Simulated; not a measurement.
Born–Oppenheimer molecular dynamics of BClH5OP (9 atoms, charge 0, multiplicity 1). It starts at the highest image of a converged band. Of that band: Neighbouring images differ by up to 1.8 eV, so the band resolves the path poorly. A vibrational analysis at the climbing image gives one clearly imaginary mode, 704i cm⁻¹: a first-order saddle point.

The calculation used RKS PBE0/6-31G* in the program.

```yaml
ensemble: NVE (velocity Verlet)
time_step: 0.5 fs
steps_asked: 200
starting_velocities_drawn_for: 300 K
seed: 3930
```

First frame:

```xyz
9
Properties=species:S:1:pos:R:3
B -0.245 0.265 0.165
Cl -0.198 -0.455 2.253
H 0.879 0.013 -0.146
O -1.403 -0.166 -0.415
H -1.328 -1.081 -0.715
P -0.399 2.312 0.363
H -1.535 2.578 1.169
H 0.580 2.705 1.308
H -0.384 0.986 1.459
```

Q: What does the run give?

A: The run went to its last step.

| Property | Result |
| --- | --- |
| steps done | 200 |
| time covered | 100 fs |
| mean temperature over the second half | 946 K |
| spread of the potential energy over the second half | 7.8 meV per atom |
| mean potential energy of the second half above the start | -64.8 meV per atom |

The conserved energy stayed within 0.45 meV per atom of its start (net change -0.18 meV per atom), so the integration is sound. The kinetic energy rose, since the run started high on the potential surface and went downhill. It ends in pieces (BH4OP + ClH), so much of that is their flight and rotation, not heat. A run of 0.1 ps of so small a system gives no equilibrium averages. The orbitals stay closed-shell, which can raise the energy where a bond breaks towards radicals; this wasn't checked here.

Q: What happens to the structure?

A: Between its relaxed ends the band would form B1–P6, Cl2–H9 and break B1–Cl2, P6–H9. These pairs go: B1–P6 2.06 → 1.98 Å, Cl2–H9 1.66 → 1.30 Å, B1–Cl2 2.21 → 4.74 Å, P6–H9 1.72 → 4.83 Å. In the last frame they stand as after the step (other bonds may differ from the relaxed reactants and products). It ends as BH4OP + ClH. Pairs count as bonded within 1.25 times the sum of covalent radii (0.12 Å more for H–H). This is one draw of velocities; another would differ in detail.

Q: How do temperature and energy run in time?

A: 
```json
{"time (fs)": "0", "T (K)": "300", "potential energy less start (eV)": "0.000", "conserved less start (meV/atom)": "0.00"}
{"time (fs)": "3", "T (K)": "225", "potential energy less start (eV)": "0.069", "conserved less start (meV/atom)": "0.13"}
{"time (fs)": "6", "T (K)": "161", "potential energy less start (eV)": "0.128", "conserved less start (meV/atom)": "0.26"}
{"time (fs)": "9", "T (K)": "261", "potential energy less start (eV)": "0.036", "conserved less start (meV/atom)": "0.04"}
{"time (fs)": "12", "T (K)": "364", "potential energy less start (eV)": "-0.058", "conserved less start (meV/atom)": "0.02"}
{"time (fs)": "15", "T (K)": "295", "potential energy less start (eV)": "0.007", "conserved less start (meV/atom)": "0.26"}
{"time (fs)": "18", "T (K)": "537", "potential energy less start (eV)": "-0.214", "conserved less start (meV/atom)": "-0.05"}
{"time (fs)": "21", "T (K)": "610", "potential energy less start (eV)": "-0.281", "conserved less start (meV/atom)": "-0.01"}
{"time (fs)": "24", "T (K)": "560", "potential energy less start (eV)": "-0.232", "conserved less start (meV/atom)": "0.29"}
{"time (fs)": "27", "T (K)": "811", "potential energy less start (eV)": "-0.463", "conserved less start (meV/atom)": "-0.10"}
{"time (fs)": "30", "T (K)": "787", "potential energy less start (eV)": "-0.440", "conserved less start (meV/atom)": "0.04"}
{"time (fs)": "33", "T (K)": "832", "potential energy less start (eV)": "-0.480", "conserved less start (meV/atom)": "0.17"}
{"time (fs)": "36", "T (K)": "814", "potential energy less start (eV)": "-0.463", "conserved less start (meV/atom)": "0.21"}
{"time (fs)": "39", "T (K)": "998", "potential energy less start (eV)": "-0.634", "conserved less start (meV/atom)": "-0.19"}
{"time (fs)": "42", "T (K)": "883", "potential energy less start (eV)": "-0.526", "conserved less start (meV/atom)": "0.11"}
{"time (fs)": "45", "T (K)": "832", "potential energy less start (eV)": "-0.479", "conserved less start (meV/atom)": "0.24"}
{"time (fs)": "48", "T (K)": "903", "potential energy less start (eV)": "-0.545", "conserved less start (meV/atom)": "0.06"}
{"time (fs)": "51", "T (K)": "907", "potential energy less start (eV)": "-0.548", "conserved less start (meV/atom)": "0.10"}
{"time (fs)": "54", "T (K)": "1028", "potential energy less start (eV)": "-0.659", "conserved less start (meV/atom)": "0.03"}
{"time (fs)": "57", "T (K)": "949", "potential energy less start (eV)": "-0.586", "conserved less start (meV/atom)": "0.16"}
{"time (fs)": "60", "T (K)": "1048", "potential energy less start (eV)": "-0.676", "conserved less start (meV/atom)": "0.03"}
{"time (fs)": "63", "T (K)": "870", "potential energy less start (eV)": "-0.512", "conserved less start (meV/atom)": "0.42"}
{"time (fs)": "66", "T (K)": "1047", "potential energy less start (eV)": "-0.676", "conserved less start (meV/atom)": "-0.10"}
{"time (fs)": "69", "T (K)": "874", "potential energy less start (eV)": "-0.517", "conserved less start (meV/atom)": "0.20"}
{"time (fs)": "72", "T (K)": "1012", "potential energy less start (eV)": "-0.644", "conserved less start (meV/atom)": "0.07"}
{"time (fs)": "75", "T (K)": "890", "potential energy less start (eV)": "-0.531", "conserved less start (meV/atom)": "0.29"}
{"time (fs)": "78", "T (K)": "1010", "potential energy less start (eV)": "-0.642", "conserved less start (meV/atom)": "-0.03"}
{"time (fs)": "81", "T (K)": "802", "potential energy less start (eV)": "-0.451", "conserved less start (meV/atom)": "0.33"}
{"time (fs)": "84", "T (K)": "939", "potential energy less start (eV)": "-0.578", "conserved less start (meV/atom)": "-0.05"}
{"time (fs)": "87", "T (K)": "908", "potential energy less start (eV)": "-0.550", "conserved less start (meV/atom)": "0.00"}
{"time (fs)": "90", "T (K)": "888", "potential energy less start (eV)": "-0.531", "conserved less start (meV/atom)": "0.21"}
{"time (fs)": "93", "T (K)": "910", "potential energy less start (eV)": "-0.550", "conserved less start (meV/atom)": "0.20"}
{"time (fs)": "96", "T (K)": "992", "potential energy less start (eV)": "-0.627", "conserved less start (meV/atom)": "-0.07"}
{"time (fs)": "99", "T (K)": "983", "potential energy less start (eV)": "-0.619", "conserved less start (meV/atom)": "-0.05"}
```

The run took 13 min on 1 thread of Arm Neoverse V1, on a shared host, peak memory 0.17 GiB.
